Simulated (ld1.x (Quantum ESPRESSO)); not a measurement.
## Pseudopotential generation for Co: TM, PBE, scalar-relativistic.

```json
{
  "Element": "cobalt (Co)",
  "Generator": "ld1.x (Quantum ESPRESSO) 7.5",
  "Type": "norm-conserving Troullier–Martins (Kleinman–Bylander form)",
  "Functional": "PBE",
  "Relativity": "scalar-relativistic",
  "Frozen core": "[Ne]",
  "Valence charge": "17",
  "Reference configuration": "3s2 3p6 3d7 4s2 4p0",
  "Partial waves": "3s (bound): rc 0.70 bohr; 3d (bound): rc 1.10 bohr; 3p (bound): rc 1.25 bohr",
  "Local potential": "the p channel",
  "Core correction": "a·sin(br)/r model core inside 0.50 bohr"
}
```

Occupied shells without a wave of their own: 4s. They enter only through the test configuration that unscreens the potential, and ld1.x also counts them in the model core charge.

All-electron outer shells of the reference configuration (PBE, scalar-relativistic, ld1.x):

```
shell  level (eV)  outermost node (bohr)  outermost maximum (bohr)
   2s     -899.00                   0.08                      0.21
   2p     -769.94                      –                      0.17
   3s     -102.40                   0.31                      0.66
   3p      -65.64                   0.28                      0.68
   3d       -8.20                      –                      0.66
   4s       -5.47                   0.96                      2.32
   4p       -1.28                   1.05                      3.25
```

(1) Estimate the cutoffs (Ry, on a coarse ladder) from which the occupation-weighted sum of valence levels, in a spherical-Bessel basis at the reference potential, stays within 10 and 1 mRy of its value at 400 Ry.

(2) Does the potential have ghost states?

(3) Which valence shell sets the plane-wave cutoff?

(4) Tests: 3s2 3p6 3d7 4s1 4p0; 3s2 3p6 3d7 4s0 4p0; 3s2 3p6 3d6 4s0 4p0; 3s2 3p6 3d7 4s1 4p1; 3s2 3p6 3d8 4s1 4p0; 3s2 3p6 3d8 4s0 4p0; 3s2 3p6 3d7 4s0 4p2. Which has the largest error in its energy relative to the reference configuration, and how large is it?

Answers

(1) 230 Ry and over 300 Ry.

(2) No extra level below or beside the all-electron valence levels (s, d, p, f tested).

(3) 3s: its level needs 260 Ry to come within 1 mRy, against 200 Ry for 4s.

(4) 3s2 3p6 3d6 4s0 4p0, with -1350 meV (all-electron minus pseudo) on +61.69 eV.

ld1.x takes every shell without a wave as core, so the model core holds the 4s electrons as well and exchange and correlation see them twice. This cancels in the reference configuration, but the file is broken for other ones, and its errors say nothing about a proper core correction.

Time and hardware: the calculation behind this took 1.5 s (wall time) on one thread (processor not recorded).
